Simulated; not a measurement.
Ga(NH2tBu)Cl3 (C₄H₁₁Cl₃GaN). Charge 0, multiplicity 1. Geometry PBE-D4/def2-SVP, basis def2-TZVP.

```xyz
20

Ga    1.614    1.345   -1.574
N     0.791    0.637    0.211
C    -0.376   -0.313    0.373
C    -0.588   -0.542    1.878
C    -1.614    0.337   -0.255
C    -0.024   -1.629   -0.330
H     1.618    0.244    0.690
H     0.594    1.512    0.725
H     0.309   -0.993    2.350
H    -1.437   -1.233    2.045
H    -0.820    0.408    2.403
H    -1.851    1.307    0.229
H    -1.471    0.527   -1.335
H    -2.489   -0.329   -0.124
H     0.143   -1.481   -1.413
H     0.897   -2.079    0.093
H    -0.850   -2.354   -0.194
Cl    3.108    2.582   -0.555
Cl    0.040    2.449   -2.601
Cl    2.406   -0.397   -2.616
```

```
run  HOMO (eV)  LUMO (eV)
  A     -10.73       1.13
  B      -7.41      -1.18
  C      -8.45      -0.56
  D      -7.18      -1.83
  E      -7.03      -1.52
  F      -8.05      -0.93
```

HSE06 is defined as in plane-wave codes, on full-range PBE exchange.

**Question.** The runs used HSE06, LDA (SPW92), PBE, PBE0, r2SCAN, ωB97M-V. Estimate which is which.

**Answer.** A ωB97M-V (range-separated); B r2SCAN (0 % exact exchange); C PBE0 (25 % exact exchange); D LDA (SPW92) (0 % exact exchange); E PBE (0 % exact exchange); F HSE06 (range-separated). Exact exchange lowers occupied and raises empty levels; among semilocal functionals meta-GGAs tend to open the gap a little, and such runs are hard to tell apart. The gap grows from 5.35 eV (LDA (SPW92)) to 11.86 eV (ωB97M-V).

Time and hardware: 6 timed runs behind this (inputs of 20 atoms) needed 2.5 to 7.5 s of wall time each (median 3.1 s), on one NVIDIA H100 GPU, with 2 threads of AMD EPYC 7R13. For example: PBE-D4/def2-TZVP single point, 2.5 s; wB97M-V/def2-TZVP single point, 6 s. The times give a sense of scale, and aren't a controlled comparison. The hosts and some GPUs were shared, so the times are rough. The program was a development build.
